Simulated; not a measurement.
The gradient vanishes at this geometry of [NbH6]−.

```xyz
7

Nb     0.0000     0.0000     0.0000
H      0.8414     0.0000     1.5810
H      0.8414     0.0000    -1.5810
H      1.8788     0.0000     0.0000
H     -0.8414     1.5810     0.0000
H     -1.8788     0.0000     0.0000
H     -0.8414    -1.5810     0.0000
```
Charge -1, spin multiplicity 1.

### Question
A frequency calculation with PBE/def2-TZVPD with def2 ECPs, restricted as run follows. What does it show?

### Answer
Saddle of order 2, 419i, 419i cm⁻¹. Vibrational wavenumbers (cm⁻¹): 419i, 419i, 251, 251, 522, 735, 767, 863, 863, 1305, 1552, 1651 (the lowest ones). The lowest imaginary mode moves mainly H6, H5, H7. Stepping along the imaginary modes and relaxing lowers the energy by 18.6 kcal/mol: the bonds are kept, in a shape that is six-coordinate with largest angles of 123° and 123° (that point against this one: H–Nb 1.78/1.86 against 1.79/1.88 Å; sorted bond angles differing by up to 57°), and the point group is then C5v (minimum). Another start of this set ends 0.30 kcal/mol lower than the final point (six-coordinate with largest angles of 124° and 124°; that end against this one: H–Nb 1.76/1.83 against 1.78/1.86 Å; sorted bond angles differing by up to 41°; C3v).
